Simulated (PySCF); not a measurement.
From one molecule to another.

First species: C₃H₆O₂.
SMILES: `OC1COC1`

Second species: C₈H₈.
SMILES with atom numbers: `[CH:1]#[C:2][CH2:3][CH2:4][CH:5]=[C:6]=[C:7]=[CH2:8]` (hydrogens: H9 on C1; H10, H11 on C3; H12, H13 on C4; H14 on C5; H15, H16 on C8)

Levels: PBE0/def2-SVPD for dipole moment, HOMO energy, LUMO energy, HOMO–LUMO gap, static isotropic polarisability and electronic spatial extent ⟨r²⟩ about the centre of nuclear charge; TDDFT PBE0/def2-SVPD for lowest singlet excitation; TDA PBE0/def2-SVPD for lowest triplet excitation (Tamm–Dancoff); GFN2-xTB for rotational constant A and rotational constant C. Geometries: GFN2-xTB. Each structure is a single optimised conformer of the isolated species, non-relativistic unless stated. Electronic properties by PySCF.

Dipoles, sizes and rotational constants follow the conformer. The torsions of the flexible species, by atom-mapped SMILES:
- `[OH:1][CH:2]1[CH2:3][O:4][CH2:5]1`: H–O1–C2–C3 49°
- `[CH:1]#[C:2][CH2:3][CH2:4][CH:5]=[C:6]=[C:7]=[CH2:8]`: C2–C3–C4–C5 -65°, C3–C4–C5–C6 -117°

(1) Which has the higher rotational constant C?

(2) Which has the higher HOMO energy?

(3) Which has the higher S1 energy?

(4) Which of the two has the higher static isotropic polarisability, and by how much?

(5) Which of the two has the higher dipole moment, and by how much?

(6) Which has the higher LUMO energy?

(7) Which of the two has the higher rotational constant A, and by how much?

(8) Which of the two has the higher T1 energy, and by how much?

## Answers

(1) The first: 3.725 GHz against 0.725 GHz, a difference of 3.000 GHz.

(2) The second: -6.81 eV against -7.55 eV, a difference of 0.74 eV.

(3) The first: 6.87 eV against 4.16 eV, a difference of 2.71 eV.

(4) The second: 107.0 au against 43.5 au, a difference of 63.5 au.

(5) The second: 0.72 D against 0.42 D, a difference of 0.30 D.

(6) The first: 0.50 eV against -1.45 eV, a difference of 1.95 eV.

(7) The first: 10.624 GHz against 7.130 GHz, a difference of 3.494 GHz.

(8) The first: 6.61 eV against 2.70 eV, a difference of 3.91 eV.

On the first: The vertical singlet–triplet gap S1 − T1 is 0.26 eV (TDDFT singlet less Tamm–Dancoff triplet; S1: HOMO→LUMO, weight 0.84; T1: HOMO→LUMO+1, weight 0.90).

On the second: The vertical singlet–triplet gap S1 − T1 is 1.46 eV (TDDFT singlet less Tamm–Dancoff triplet; S1: HOMO−1→LUMO, weight 0.95; T1: HOMO→LUMO, weight 0.96). The principal polarisabilities are 64.6, 78.0 and 178.4 au; their mean is the isotropic value.

Of two timed runs behind this (TDDFT PBE0/def2-SVPD; inputs of 11 to 16 atoms), the shorter took 14 s of wall time and the longer 33 s, on one thread of Arm Neoverse V2 (where recorded). Some hosts were shared with other jobs, which can slow a run.
